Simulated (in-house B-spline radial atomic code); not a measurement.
Inner levels of rutherfordium as electrons are removed. A shift is the extra binding of the orbital against the neutral atom ([Rn] 5f14 6d2 7s2). The density at the nucleus is averaged over the nuclear charge. Computed with a B-spline radial code for spherical atoms: Dirac-Hartree-Fock, average of the configuration, finite nuclei.

For ions that NIST doesn't list, the configuration is carried over from the isoelectronic series.

| ion | configuration | shift of 2s1/2 (eV) | shift of 2p1/2 (eV) | shift of 4p3/2 (eV) | radius of 2s1/2 (bohr) | radius of 2p1/2 (bohr) | radius of 4p3/2 (bohr) | Σ<r²> (bohr²) | change of density at nucleus (bohr⁻³) |
| --- | --- | --- | --- | --- | --- | --- | --- | --- | --- |
| Rf22+ | [Xe] 4f14 5d10 5f2 6s2 | 539.45 | 538.44 | 529.46 | 0.04624 | 0.036683 | 0.29576 | 13.941 | 7743.7 |
| Rf23+ | [Xe] 4f14 5d10 5f1 6s2 | 578.17 | 576.99 | 566.87 | 0.046241 | 0.036684 | 0.29563 | 13.213 | 8616.1 |
| Rf24+ | [Xe] 4f14 5d10 5f1 6s1 | 610.3 | 609.51 | 597.4 | 0.046241 | 0.036683 | 0.29554 | 12.169 | 1131.3 |
| Rf25+ | [Xe] 4f14 5d10 5f1 | 642.93 | 642.54 | 628.34 | 0.046241 | 0.036683 | 0.29545 | 11.153 | -6653.9 |
| Rf26+ | [Xe] 4f14 5d10 | 683.84 | 683.29 | 667.61 | 0.046241 | 0.036683 | 0.29529 | 10.514 | -6159 |
| Rf27+ | [Xe] 4f14 5d9 | 730.63 | 730.18 | 710.05 | 0.04624 | 0.036683 | 0.2951 | 9.9792 | -5318.7 |
| Rf28+ | [Xe] 4f14 5d8 | 778.2 | 777.84 | 753.05 | 0.04624 | 0.036682 | 0.2949 | 9.4595 | -4452.2 |
| Rf29+ | [Xe] 4f14 5d7 | 826.53 | 826.28 | 796.6 | 0.046239 | 0.036681 | 0.2947 | 8.9539 | -3559.4 |
| Rf30+ | [Xe] 4f14 5d6 | 875.62 | 875.48 | 840.7 | 0.046238 | 0.036681 | 0.29449 | 8.4618 | -2640.6 |
| Rf31+ | [Xe] 4f14 5d5 | 925.48 | 925.46 | 885.33 | 0.046237 | 0.03668 | 0.29427 | 7.9826 | -1695.8 |
| Rf32+ | [Xe] 4f14 5d4 | 976.09 | 976.2 | 930.5 | 0.046236 | 0.036679 | 0.29404 | 7.5158 | -724.9 |
| Rf33+ | [Xe] 4f14 5d3 | 1027.46 | 1027.69 | 976.21 | 0.046235 | 0.036678 | 0.2938 | 7.0609 | 272 |
| Rf34+ | [Xe] 4f14 5d2 | 1079.57 | 1079.95 | 1022.44 | 0.046234 | 0.036677 | 0.29356 | 6.6174 | 1294.7 |
| Rf35+ | [Xe] 4f14 5d1 | ? | ? | ? | ? | ? | ? | ? | ? |
| Rf36+ | [Xe] 4f14 | 1186.06 | 1186.74 | 1116.46 | 0.046232 | 0.036676 | 0.29304 | 5.763 | 3417.7 |
| Rf37+ | [Kr] 4d10 4f14 5s2 5p5 | 1243.8 | 1245 | 1166.41 | 0.04623 | 0.036674 | 0.29313 | 5.4023 | 3366.8 |
| Rf38+ | [Kr] 4d10 4f14 5s2 5p4 | ? | ? | ? | ? | ? | ? | ? | ? |
| Rf39+ | [Kr] 4d10 4f14 5s2 5p3 | 1361.24 | 1363.53 | 1267.6 | 0.046226 | 0.036671 | 0.29251 | 4.702 | 3231.6 |
| Rf40+ | [Kr] 4d10 4f14 5s2 5p2 | ? | ? | ? | ? | ? | ? | ? | ? |
| Rf41+ | [Kr] 4d10 4f14 5s2 5p1 | 1481.28 | 1484.72 | 1370.48 | 0.046221 | 0.036667 | 0.29186 | 4.0284 | 3049.9 |
| Rf42+ | [Kr] 4d10 4f14 5s2 | 1542.27 | 1546.32 | 1422.54 | 0.046219 | 0.036666 | 0.29153 | 3.7012 | 2940.5 |
| Rf43+ | [Kr] 4d10 4f14 5s1 | 1606.4 | 1611.91 | 1478.06 | 0.046218 | 0.036663 | 0.29102 | 3.4237 | -22650.8 |
| Rf44+ | [Kr] 4d10 4f14 | 1671.14 | 1678.16 | 1533.98 | 0.046217 | 0.036661 | 0.29051 | 3.151 | -48863.2 |

(1) Fill in the row of Rf35+.

(2) Fill in the row of Rf38+.

(3) Fill in the row of Rf40+.

## Answers

(1) shift of 2s1/2 (eV): 1132.44; shift of 2p1/2 (eV): 1132.97; shift of 4p3/2 (eV): 1069.19; radius of 2s1/2 (bohr): 0.046233; radius of 2p1/2 (bohr): 0.036677; radius of 4p3/2 (bohr): 0.2933; Σ<r²> (bohr²): 6.1849; change of density at nucleus (bohr⁻³): 2343.2.

(2) shift of 2s1/2 (eV): 1302.2; shift of 2p1/2 (eV): 1303.93; shift of 4p3/2 (eV): 1216.8; radius of 2s1/2 (bohr): 0.046228; radius of 2p1/2 (bohr): 0.036673; radius of 4p3/2 (bohr): 0.29282; Σ<r²> (bohr²): 5.0488; change of density at nucleus (bohr⁻³): 3304.7.

(3) shift of 2s1/2 (eV): 1420.94; shift of 2p1/2 (eV): 1423.8; shift of 4p3/2 (eV): 1318.83; radius of 2s1/2 (bohr): 0.046224; radius of 2p1/2 (bohr): 0.036669; radius of 4p3/2 (bohr): 0.29219; Σ<r²> (bohr²): 4.362; change of density at nucleus (bohr⁻³): 3146.7.

Time and hardware: 24 timed runs behind this took 0.75 to 2.5 s of wall time each (median 0.98 s), on one thread (processor not recorded).
